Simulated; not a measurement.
Species: Ts. Configuration: [Rn] 5f14 6d10 7s2 7p5 (a chosen configuration; the ground configuration is not known). Calculated with a radial shooting solver on a logarithmic mesh with Libxc functionals: Dirac Kohn-Sham, BLYP, spin-unpolarised, spherical densities, finite nucleus; open shells fill j = l - 1/2 first; Fermi nuclear charge, rms radius 6.13 fm (estimated from 0.836 A^(1/3) + 0.57 fm).

Spin-orbit splittings of the eigenvalues, e(l+1/2) - e(l-1/2), with zeta = 2 splitting/(2l+1) and mean radii in bohr:

| shell | occ. | splitting (eV) | zeta (eV) | <r> j=l-1/2 | <r> j=l+1/2 |
|---|---|---|---|---|---|
| 2p | 6 | 14030 | 9353 | 0.02800 | 0.04237 |
| 3p | 6 | 3419 | 2279 | 0.09028 | 0.1159 |
| 3d | 10 | 547.9 | 219.1 | 0.09850 | 0.1053 |
| 4p | 6 | 988.7 | 659.1 | 0.2060 | 0.2522 |
| 4d | 10 | 151.1 | 60.42 | 0.2431 | 0.2549 |
| 4f | 14 | 45.09 | 12.88 | 0.2337 | 0.2392 |
| 5p | 6 | 292.6 | 195.1 | 0.4190 | 0.5071 |
| 5d | 10 | 39.93 | 15.97 | 0.5307 | 0.5556 |
| 5f | 14 | 9.148 | 2.614 | 0.6201 | 0.6345 |
| 6p | 6 | 68.38 | 45.59 | 0.8673 | 1.081 |
| 6d | 10 | 6.234 | 2.493 | 1.310 | 1.398 |
| 7p | 5 | 7.529 | 5.019 | 2.221 | 3.206 |

Cost: the run behind this took 0.27 s of wall time on one thread (processor not recorded).
